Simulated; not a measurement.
Consider the isomerisation: `C[SiH](F)OCF` → `OC[SiH](F)CF`.

Program: an electronic-structure code. Geometries: PBE0-D4/def2-TZVP. ΔE: electronic, gas phase. CBS: MP2 limit from def2 TZ/QZ plus the TZ coupled-cluster correction, frozen cores. Functionals use def2-TZVPP. One conformer a species, not always the lowest.

`C[SiH](F)OCF`:

Cartesian coordinates in Å:
```
C -0.971 0.381 1.426
Si 0.081 1.048 0.068
F 1.586 1.164 0.601
O 0.099 0.089 -1.271
C 0.699 -1.137 -1.401
F 0.107 -2.057 -0.561
H -0.970 1.060 2.283
H -0.606 -0.595 1.752
H -2.001 0.261 1.083
H -0.339 2.375 -0.424
H 0.555 -1.489 -2.425
H 1.761 -1.101 -1.134
```

`OC[SiH](F)CF`:

Z-matrix (Å, degrees):
```
C
Si 1 1.875
O 1 1.424 2 110.3
H 1 1.094 2 109.4 3 -117.1
H 1 1.099 2 112.0 3 125.3
C 2 1.885 1 110.7 3 63.2
F 2 1.610 1 106.4 3 -52.6
H 2 1.485 1 113.1 3 -171.7
H 3 0.961 1 108.3 2 62.2
F 6 1.396 2 107.6 1 67.9
H 6 1.095 2 111.4 1 -50.6
H 6 1.094 2 112.7 1 -172.6
```

CCSD(T)/CBS gives +201.3 kJ/mol.

Question: Another level gave +205.3 kJ/mol. Which?
A. ωB97X-V/def2-TZVPP
B. BLYP-D4/def2-TZVPP
C. PBE-QIDH/def2-TZVPP
D. PBE-D4/def2-TZVPP

Answer: C. PBE-QIDH 205.3, BLYP-D4 190.3, ωB97X-V 198.9, PBE-D4 185.2 kJ/mol.

Question: What do rigid-rotor, harmonic-oscillator terms from PBE0-D4/def2-TZVP frequencies (298.15 K, 1 bar) make of the CCSD(T)/CBS value? (Estimate.)

Answer: the program gave: ΔZPE = -1.8 kJ/mol, ΔH = +200.1 kJ/mol, ΔS = 1 J/(mol·K), ΔG = +199.8 kJ/mol. Modes under 50 cm⁻¹ make the entropy rough.

Largest T1 diagnostic among the species: 0.011.

Leaving LDA and LC-ωPBE aside and taking each functional with its dispersion term where it has one, the values, not all of them listed here, spread over 26.5 kJ/mol, from revPBE-D4 to BHLYP-D4. LDA lies +10.1 kJ/mol from PBE without D4. From PBE to PBE0 (25 % exact exchange), in def2-TZVPP and without D4, ΔE moves by +9.0 kJ/mol.

CCSD(T)/CBS has its own doubt, a few kJ/mol and more with outer-core shells, so smaller differences from it don't rank the levels.

Wall-clock times of runs on species here (12 atoms): PBE-D4/def2-TZVPP single point (2 runs), 2.5 s each; BLYP-D4/def2-TZVPP single point (2 runs), 2.1 to 3.2 s each; PBE0-D4/def2-TZVPP single point (2 runs), 2.8 to 4.2 s each; BHLYP-D4/def2-TZVPP single point (2 runs), 3 to 5.5 s each; PBE0-D4/def2-TZVP relaxation (2 runs), 39 to 44 s each; CCSD(T)/def2-TZVPP single point (2 runs), 4 to 4.9 min each. They ran on 4 threads of Arm Neoverse V2 or Intel Xeon Platinum 8488C (where recorded). Some hosts were shared with other jobs. The program was a development build.
